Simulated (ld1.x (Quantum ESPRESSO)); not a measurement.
# Mo (Z = 42): ultrasoft pseudisation with PBE, scalar-relativistic reference atom.

- Element: Mo (Z = 42)
- Generator: ld1.x (Quantum ESPRESSO) 7.5
- Type: ultrasoft
- Functional: PBE
- Relativity: scalar-relativistic
- Frozen core: [Kr]
- Valence charge: 6
- Reference configuration: 4d4 5s2 5p0
- Partial waves: 5s (bound): rcut 2.40, rcutus 2.65 bohr; 5s channel at 3.2 Ry: rcut 2.40, rcutus 2.65 bohr; 5p (bound, empty): rcut 3.05, rcutus 3.35 bohr; 5p channel at 0.35 Ry: rcut 3.05, rcutus 3.35 bohr; 4d (bound): rcut 1.90, rcutus 2.45 bohr; 4d channel at 0.45 Ry: rcut 1.90, rcutus 2.45 bohr
- Local potential: all-electron potential smoothed inside 3.25 bohr (lloc = -1)
- Core correction: none
- Augmentation charge: built from norm-conserving waves at rcut, not smoothed further

All-electron outer shells of the reference configuration (PBE, scalar-relativistic, ld1.x):

```
shell  level (eV)  outermost node (bohr)  outermost maximum (bohr)
   4s      -67.10                   0.51                      0.99
   4p      -41.09                   0.52                      1.06
   4d       -5.65                   0.53                      1.35
   5s       -4.88                   1.33                      2.86
   5p       -1.43                   1.52                      3.81
```

Question: Does the generator finish with these settings?

Answer: No. ld1.x (Quantum ESPRESSO) 7.5 stopped with "run_pseudo: Errors in PS-KS equation": the pseudo-atom solver did not find the valence states with the expected number of nodes, which is the usual sign of a ghost state. Before that it printed "Warning: n=1, l=0 expected 0 nodes, found 1".

The calculation behind this lasted 0.65 s of wall time on one thread (processor not recorded).
